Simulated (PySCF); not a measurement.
Quadrupolar nuclei of `CSc1cpccc1C` in NMR

C₇H₉PS.
Atom-mapped SMILES: `[CH3:1][S:2][c:3]1[cH:4][p:5][cH:6][cH:7][c:8]1[CH3:9]` (hydrogens: H10, H11, H12 on C1; H13 on C4; H14 on C6; H15 on C7; H16, H17, H18 on C9)

Cartesian coordinates in Å at the GFN2-xTB level; atoms count from 1:
```xyz
18
C7H9PS angstrom
C      3.039    0.275   -0.520
S      1.607   -0.832   -0.622
C      0.240    0.124   -0.009
C      0.401    1.427    0.412
P     -0.849    2.460    1.025
C     -2.198    1.385    0.926
C     -2.140    0.086    0.464
C     -0.994   -0.547    0.010
C     -1.063   -1.963   -0.467
H      2.888    1.146   -1.152
H      3.224    0.560    0.512
H      3.875   -0.309   -0.894
H      1.382    1.880    0.371
H     -3.154    1.772    1.255
H     -3.059   -0.488    0.452
H     -0.742   -2.025   -1.507
H     -2.074   -2.353   -0.385
H     -0.392   -2.591    0.118
```

Computed at PBE0/pcSseg-1 (PySCF, non-relativistic):

```
atom     environment  nucleus  spin I    Q (b)  CQ = χzz (MHz)      η
  S2  sulfide sulfur      33S     3/2  -0.0678          42.313  0.793
```

**Question.** Work back to Vxx, Vyy and Vzz; CQ/MHz = 234.96 (Q/b)(Vzz/au).

**Answer.** Vxx = −Vzz(1 − η)/2 and Vyy = −Vzz(1 + η)/2, in au:

```
atom  Vxx (au)  Vyy (au)  Vzz (au)  Vzz (10²¹ V/m²)
  S2     0.274     2.382    -2.656           -25.81
```

**Question.** PQ = |CQ|√(1 + η²/3), νQ = 3|CQ|/[2I(2I − 1)], ν0 = |g|·7.62259 MHz/T·B with g(33S) = 0.42921: values at 16.45 T?

**Answer.** 
```tsv
atom	PQ (MHz)	νQ (MHz)	ν0 (MHz)	νQ/ν0
S2	46.54	21.16	53.82	0.393
```

For S2: PQ = 42.31 × 1.0999, νQ = 42.31 × 0.5000, ν0 = 3.2717 MHz/T × 16.45 T.

For S2 νQ isn't small against ν0, so the high-field expansions of solid-state NMR fail there at this field.

The couplings are those of the rigid, isolated species; surroundings and motion change them. GFN2-xTB bond lengths can be off by several hundredths of an ångström, more for odd bonds, and the gradients follow them. The basis is small and wasn't made for field gradients, so the couplings can be 20 % off.

One conformer stands for the species.

Time and hardware: the PBE0/pcSseg-1 NMR shielding run behind this (18 atoms in its input) took 36 s (wall time) on one thread of Arm Neoverse V2, with a peak memory of 1 GiB. The host was shared with other jobs.
